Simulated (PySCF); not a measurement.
Values are calculated unless marked as measured or tabulated.
# CH9GeN2OSi

CH9GeN2OSi is a small molecule (built as: Ge site whose three back bonds go to NHSiH3, CH3, OH; end group NH), neutral, doublet. The structure, one conformer, was relaxed in the gas phase by PBE0-D3(BJ)/def2-SVP. No frequency run checks that it is a minimum.

SMILES: [CH3][Ge]([NH])([OH])[NH][SiH3]

Coordinates in Å:
```
Ge1    -0.617   -0.014    0.395
N2      0.699    0.050   -0.873
Si3     2.352   -0.427   -0.610
C4     -2.092    1.131   -0.115
O5      0.088    0.529    1.932
N6     -1.114   -1.777    0.748
H7      0.497    0.636   -1.677
H8      2.349   -1.424    0.501
H9      2.908   -1.069   -1.844
H10     3.270    0.698   -0.247
H11    -1.758    2.178   -0.074
H12    -2.930    1.005    0.584
H13    -2.438    0.902   -1.133
H14     0.112   -0.194    2.569
H15    -1.338   -2.250   -0.140
```

EPR values by unrestricted B3LYP, IGLO-III on C N O Si, def2-TZVP-core on Ge, pcH-1 on H (-core: s and p functions uncontracted, three tight s functions added).

Task: Predict g and the largest hyperfine couplings. Where does the spin sit?

Result: g = 2.0023, 2.0026, 2.0079. The spin sits on N6 (103 %, bonded to 1 Ge + 1 H) by Mulliken populations.
```json
{"atom": "N6", "isotope": "14N", "isotropic (MHz)": "26.8", "dipolar, principal values (MHz)": "-42.3, -41.0, 83.3"}
{"atom": "H15", "isotope": "1H", "isotropic (MHz)": "-57.6", "dipolar, principal values (MHz)": "-51.6, -8.5, 60.0"}
{"atom": "C4", "isotope": "13C", "isotropic (MHz)": "13.3", "dipolar, principal values (MHz)": "-2.4, -2.3, 4.7"}
{"atom": "Ge1", "isotope": "73Ge", "isotropic (MHz)": "16.5", "dipolar, principal values (MHz)": "-0.6, -0.5, 1.1"}
{"atom": "H11", "isotope": "1H", "isotropic (MHz)": "7.0", "dipolar, principal values (MHz)": "-1.9, -0.9, 2.8"}
{"atom": "N2", "isotope": "14N", "isotropic (MHz)": "5.7", "dipolar, principal values (MHz)": "-0.9, -0.8, 1.7"}
```

Task: How do the isotropic couplings move with BHandHLYP?

Result: N6 26.8 to 36.1 MHz, H15 -57.6 to -66.1 MHz, C4 13.3 to 12.4 MHz, Ge1 16.5 to 19.6 MHz.

Hyperfine couplings lack scalar relativity, which matters from Cu on.

The 2 runs behind this took 8.7 min in all, one thread each of Arm Neoverse V1 on a shared host, launched as `OMP_NUM_THREADS=1 python cluster_run.py task.json out`.
